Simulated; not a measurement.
Problem. All-electron atom: Cm XXIX in [Xe] 4f14. Calculated with a radial shooting solver on a logarithmic mesh with Libxc functionals: Dirac Kohn-Sham, LB94 model potential, spin-unpolarised, spherical densities, finite nucleus; Fermi nuclear charge, rms radius 5.8153 fm. Some entries of the table are withheld. Estimate them.

orbital  occ.  eigenvalue (eV)  r(max) (bohr)
1s1/2       2        -129529.9       0.007505
2s1/2       2        -25250.63        0.04541
2p1/2       2        -24461.58            (1)
2p3/2       4        -19687.45            (2)
3s1/2       2        -7038.815         0.1284
3p1/2       2        -6668.554         0.1184
3p3/2       4        -5554.752         0.1371
3d3/2       4        -4961.043            (3)
3d5/2       6        -4740.048            (4)
4s1/2       2        -2385.850         0.2847
4p1/2       2        -2214.957         0.2798
4p3/2       4        -1915.831         0.3154
4d3/2       4        -1641.259         0.3020
4d5/2       6        -1586.389         0.3120
4f5/2       6        -1226.096         0.2606
4f7/2       8        -1210.871         0.2650
5s1/2       2        -1072.882         0.5691
5p1/2       2        -1000.008         0.5786
5p3/2       4        -909.1988         0.6402

Solution. 
(1) 2p1/2 r(max) (bohr): 0.03193
(2) 2p3/2 r(max) (bohr): 0.04143
(3) 3d3/2 r(max) (bohr): 0.1050
(4) 3d5/2 r(max) (bohr): 0.1099

Cost: the calculation behind this needed 0.18 s of wall time on one thread (processor not recorded).
